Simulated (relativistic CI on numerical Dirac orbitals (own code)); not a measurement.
**Calculated levels, Mt77+**

Computed by Dirac-Coulomb-Breit CI, orbitals from a KLI potential per configuration, QED by a radiative potential, unscaled Slater integrals (own radial code, finite nucleus).

Configuration list (outside the closed core [Ar] 3d10): 4s²4p², 4s²4p4d, 4s4p³, 4s²4d², 4s²4p4f, 4p⁴, 4s4p²4d, 4s²4f², 4s4p²4f, 4p²4d², 4s²4d4f, 4s4p4d², 4p³4d, 4p²4f², 4s4p4d4f, 4p³4f, 4s4p4f², 4s²4d5s, 4s²4p5s, 4p²4d4f, 4s²4f5s, 4s²4p5p, 4s4p4d5s, 4p³5s, 4s²4p5d, 4s4p²5s, 4s4p4f5s, 4s²4p5f, 4s²4p5g, 4p²4d5s, 4s²5s², 4s4p²5p, 4p²4f5s, 4s4p²5d, 4s²4p6s, 4s4p²5f. Levels of other configurations are missing.

The lowest level is 4s²4p² ³P0, with 67 % of that term; Hund's rules for 4s²4p² give ³P with J = 0, in agreement.

```
No.  Configuration  Term  J   E (eV)    %  Next component (%)  Lifetime (s)        jj configuration (%)
  1         4s²4p²    ³P  0     0.00   67               33 ¹S                             4p1/2^2 (100)
  2         4s²4p²    ³P  1   805.05  100                          3.56e-10           4p1/2 4p3/2 (100)
  3         4s²4p²    ¹D  2   811.87   66               34 ³P      1.47e-09           4p1/2 4p3/2 (100)
  4          4s4p³   ³P°  2  1006.86   49              24 ⁵S°      1.09e-11               4s 4p3/2 (99)
  5          4s4p³   ¹P°  1  1031.24   30              28 ³D°      7.35e-14               4s 4p3/2 (94)
  6        4s²4p4d   ³F°  2  1087.75   75              20 ¹D°      1.45e-11           4p1/2 4d3/2 (100)
  7        4s²4p4d   ³D°  1  1123.50   48              30 ¹P°      2.17e-14            4p1/2 4d3/2 (94)
  8        4s²4p4d   ³P°  2  1254.90   48              35 ³D°      4.48e-13            4p1/2 4d5/2 (99)
  9        4s²4p4d   ³F°  3  1257.20   47              30 ¹F°      5.47e-13           4p1/2 4d5/2 (100)
 10        4s4p²4d    ³D  1  1292.29   48               34 ⁵F      5.10e-12      4s 4p1/2^2 4d3/2 (100)
 11        4s4p²4d    ³D  2  1299.79   30               16 ³F      4.94e-12       4s 4p1/2^2 4d3/2 (99)
 12        4s4p²4d    ³D  3  1454.89   38               16 ⁵D      5.42e-13       4s 4p1/2^2 4d5/2 (98)
 13        4s4p²4d    ³D  2  1469.23   26               25 ³F      4.98e-13       4s 4p1/2^2 4d5/2 (99)
 14        4s²4p4f    ³G  3  1552.61   73               19 ¹F      7.02e-13           4p1/2 4f5/2 (100)
 15        4s²4p4f    ³F  2  1564.23   45               32 ¹D      7.43e-13            4p1/2 4f5/2 (98)
 16        4s²4p4f    ³D  3  1607.60   53               30 ³F      1.21e-12            4p1/2 4f7/2 (99)
 17        4s²4p4f    ³G  4  1608.30   42               32 ¹G      1.55e-12           4p1/2 4f7/2 (100)
 18         4s²4p²    ³P  2  1623.69   65               34 ¹D      1.77e-11                4p3/2^2 (98)
 19         4s²4p²    ¹S  0  1638.93   67               32 ³P      7.06e-11                4p3/2^2 (99)
 20        4s4p²4f   ³F°  2  1757.96   46              31 ⁵G°      5.42e-13       4s 4p1/2^2 4f5/2 (99)
 21        4s4p²4f   ³F°  3  1760.78   29              15 ³G°      6.64e-13       4s 4p1/2^2 4f5/2 (98)
 22          4s4p³   ³D°  2  1801.91   49              47 ⁵S°      1.79e-13       4s 4p1/2 4p3/2^2 (98)
 23        4s4p²4f   ³F°  4  1809.39   40              17 ⁵D°      1.39e-12      4s 4p1/2^2 4f7/2 (100)
 24        4s4p²4f   ³F°  3  1816.32   24              22 ³G°      9.53e-13       4s 4p1/2^2 4f7/2 (94)
 25          4s4p³   ³D°  3  1819.43   92       2 4s4p²4f ¹F°      2.25e-13       4s 4p1/2 4p3/2^2 (92)
 26          4s4p³   ³P°  0  1827.33   95       5 4s²4p4d ³P°      9.67e-14       4s 4p1/2 4p3/2^2 (95)
 27          4s4p³   ³P°  1  1842.90   39              20 ³S°      5.63e-14       4s 4p1/2 4p3/2^2 (95)
 28          4s4p³   ¹D°  2  1844.06   70              13 ³D°      4.15e-14       4s 4p1/2 4p3/2^2 (91)
 29          4s4p³   ³S°  1  1847.25   33              26 ³P°      3.17e-14       4s 4p1/2 4p3/2^2 (99)
 30        4s²4p4d   ³D°  2  1922.92   48              19 ¹D°      2.40e-14            4p3/2 4d3/2 (90)
 31        4s²4p4d   ³F°  3  1924.53   50              38 ¹F°      3.81e-14            4p3/2 4d3/2 (98)
 32        4s²4p4d   ³P°  0  1926.09   94         5 4s4p³ ³P°      3.05e-14            4p3/2 4d3/2 (94)
 33        4s²4p4d   ³P°  1  1926.29   53              37 ³D°      2.87e-14            4p3/2 4d3/2 (95)
 34            4p⁴    ³P  2  2044.40   57               28 ¹D      5.34e-14                4p3/2^2 (85)
 35        4s²4p4d   ³F°  4  2052.32   99                          1.26e-10            4p3/2 4d5/2 (99)
 36            4p⁴    ¹S  0  2058.97   52               27 ³P      5.60e-14                4p3/2^2 (79)
 37        4s²4p4d   ¹D°  2  2063.00   44              43 ³P°      6.96e-13            4p3/2 4d5/2 (99)
 38        4s4p²4d    ⁵D  1  2079.72   49               23 ⁵F      1.58e-12  4s 4p1/2 4p3/2 4d3/2 (100)
 39        4s4p²4d    ⁵D  0  2080.60   74               15 ³P      2.64e-13   4s 4p1/2 4p3/2 4d3/2 (88)
 40        4s4p²4d    ⁵F  2  2081.17   42               22 ³F      2.02e-13   4s 4p1/2 4p3/2 4d3/2 (93)
 41        4s²4p4d   ³D°  3  2082.29   66              31 ¹F°      2.61e-13            4p3/2 4d5/2 (98)
 42        4s4p²4d    ⁵F  3  2085.96   40               36 ³F      9.65e-13   4s 4p1/2 4p3/2 4d3/2 (99)
 43        4s²4p4d   ¹P°  1  2088.56   61              27 ³P°      3.89e-13            4p3/2 4d5/2 (98)
 44        4s4p²4d    ³G  4  2101.41   33               27 ³F      5.47e-12   4s 4p1/2 4p3/2 4d3/2 (98)
 45        4s4p²4d    ³F  2  2114.12   61               13 ³P      5.54e-14   4s 4p1/2 4p3/2 4d3/2 (95)
 46        4s4p²4d    ¹F  3  2119.22   26               22 ³D      3.56e-14   4s 4p1/2 4p3/2 4d3/2 (99)
 47        4s4p²4d    ³D  1  2121.16   25               17 ³P      3.43e-14   4s 4p1/2 4p3/2 4d3/2 (99)
 48        4s4p²4d    ³D  2  2124.21   32               21 ³P      2.65e-14   4s 4p1/2 4p3/2 4d3/2 (95)
 49        4s4p²4d    ³D  1  2125.29   36               23 ⁵P      3.40e-14   4s 4p1/2 4p3/2 4d3/2 (99)
 50        4s4p²4d    ³F  3  2125.37   25               24 ³G      3.43e-14   4s 4p1/2 4p3/2 4d3/2 (99)
 51        4s4p²4d    ³D  1  2149.00   37               26 ¹P      1.74e-14   4s 4p1/2 4p3/2 4d3/2 (99)
 52        4s4p²4d    ³F  2  2151.09   30               24 ¹D      1.78e-14   4s 4p1/2 4p3/2 4d3/2 (90)
 53        4s4p²4d    ³P  0  2153.30   67               16 ¹S      1.98e-14   4s 4p1/2 4p3/2 4d3/2 (82)
 54         4s²4d²    ³F  2  2223.03   61               24 ¹D      1.46e-14                4d3/2^2 (89)
 55        4s4p²4d    ⁵D  4  2225.74   46               34 ⁵F      6.57e-12   4s 4p1/2 4p3/2 4d5/2 (99)
 56         4s²4d²    ³P  0  2240.00   57               32 ¹S      1.42e-14                4d3/2^2 (89)
 57        4s4p²4d    ³G  5  2244.48   64               35 ⁵F      1.99e-11   4s 4p1/2 4p3/2 4d5/2 (99)
 58        4s4p²4d    ³P  2  2245.38   35               17 ⁵P      2.11e-13   4s 4p1/2 4p3/2 4d5/2 (98)
 59        4s4p²4d    ³F  3  2255.23   40               27 ⁵P      3.29e-13   4s 4p1/2 4p3/2 4d5/2 (98)
 60        4s4p²4d    ³D  3  2262.79   62               12 ¹F      1.78e-13   4s 4p1/2 4p3/2 4d5/2 (98)
 61        4s4p²4d    ³P  1  2264.67   33               31 ³D      3.80e-13   4s 4p1/2 4p3/2 4d5/2 (98)
 62        4s4p²4d    ³F  4  2266.86   39               38 ¹G      2.17e-13   4s 4p1/2 4p3/2 4d5/2 (96)
 63        4s4p²4d    ¹D  2  2269.10   34               21 ³P      1.53e-13   4s 4p1/2 4p3/2 4d5/2 (96)
 64        4s4p²4d    ³D  3  2274.58   43               27 ³F      4.38e-14   4s 4p1/2 4p3/2 4d5/2 (98)
 65        4s4p²4d    ³F  4  2278.00   61               23 ³G      7.35e-14   4s 4p1/2 4p3/2 4d5/2 (94)
 66        4s4p²4d    ³D  1  2279.66   37               30 ¹P      9.70e-14   4s 4p1/2 4p3/2 4d5/2 (96)
 67        4s4p²4d    ³S  1  2290.81   29               24 ¹P      1.03e-13   4s 4p1/2 4p3/2 4d5/2 (97)
 68        4s4p²4d    ³P  0  2291.29   52               41 ¹S      2.10e-13   4s 4p1/2 4p3/2 4d5/2 (96)
 69        4s4p²4d    ³D  2  2293.16   40               26 ¹D      5.59e-14   4s 4p1/2 4p3/2 4d5/2 (95)
 70        4s4p²4d    ¹F  3  2295.23   45               31 ³F      5.36e-14   4s 4p1/2 4p3/2 4d5/2 (95)
```

Energies count from the lowest computed level; ° marks odd parity; lifetimes are radiative, by E1, M1, E2, M2 decay to levels of this space only. Filled j subshells are mostly left out of the jj labels.

The mean weight of the leading LS term, summed over parents, in these 70 levels is 50 %, and that of the leading jj configuration (from the same eigenvectors) 96 %, so jj coupling describes them better and the LS labels are nominal.

At this charge energies of transitions that change n are usually good to better than 1 %, and those within a shell (Δn = 0) to a few per cent.

LS names give the leading component of a level, which can be under half, so a name can repeat, a term be missing and a line seem to break the LS rules.

Cost: the calculation behind this took 3.4 s on one thread (processor not recorded).
